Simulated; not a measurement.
Reactions of `B[CH2][GeH2][NH2]`.

Computed with an electronic-structure code on PBE0-D4/def2-TZVP structures; ΔE is electronic, products minus reactants. CCSD(T)/CBS adds triple-zeta CCSD(T) − MP2 to the extrapolated MP2 energy (def2 sets, frozen cores). This one scheme is used for every species. Functionals use def2-TZVPP. B3LYP here is the variant with VWN-RPA as its local correlation; programs differ in this. For Ge outer-core shells are correlated without core-valence functions, which leaves a few kJ/mol of doubt a bond. Scalar relativity is left out up to krypton. Each species was taken in one conformer, which may not be the lowest.

```json
{"reaction": "`B[CH2][GeH2][NH2]` + `N[SiH2]N` → `N[SiH2][NH][GeH2][NH2]` + `BC`", "B2PLYP (kJ/mol)": "-20", "B3LYP-D4 (kJ/mol)": "-20", "CCSD/CBS(def2) (kJ/mol)": "-18", "ωB97X-V (kJ/mol)": "-21"}
{"reaction": "`B[CH2][GeH2][NH2]` + H₂S → `BCS` + `[NH2][GeH3]`", "B2PLYP (kJ/mol)": "68", "B3LYP-D4 (kJ/mol)": "66", "CCSD/CBS(def2) (kJ/mol)": "71", "ωB97X-V (kJ/mol)": "65"}
{"reaction": "`B[CH2][GeH2][NH2]` + `C=N` → `C=[N][GeH2][NH2]` + `BC`", "B2PLYP (kJ/mol)": "-8", "B3LYP-D4 (kJ/mol)": "-7", "CCSD/CBS(def2) (kJ/mol)": "-1", "ωB97X-V (kJ/mol)": "-6"}
{"reaction": "`B[CH2][GeH2][NH2]` + NH₃ → `[NH2][GeH2][NH2]` + `BC`", "B2PLYP (kJ/mol)": "-8", "B3LYP-D4 (kJ/mol)": "-5", "CCSD/CBS(def2) (kJ/mol)": "-4", "ωB97X-V (kJ/mol)": "-7"}
{"reaction": "`B[CH2][GeH2][NH2]` + `N#CO` → `BCOC#N` + `[NH2][GeH3]`", "B2PLYP (kJ/mol)": "85", "B3LYP-D4 (kJ/mol)": "83", "CCSD/CBS(def2) (kJ/mol)": "93", "ωB97X-V (kJ/mol)": "82"}
```

Q: Give the CCSD(T)/CBS values in the same order. (Best estimate.)

A: The calculation gave: -17, 73, 0, 0, 96 kJ/mol.

Largest T1 diagnostic: 0.014, for `N#CO`.

Wall-clock times of runs on species here (3 to 14 atoms): PBE0-D4/def2-TZVPP single point (13 runs), 0.25 to 4.4 s each on 2 to 4 threads, plus one NVIDIA H100 GPU for one of the runs; PBE0-D4/def2-TZVP vibrational analysis (10 runs), 2.9 s to 1.9 min each on 2 threads. They ran on various AMD EPYC and Arm Neoverse processors (where recorded). Some hosts and some GPUs were shared, so the times are rough. The program was a development build.
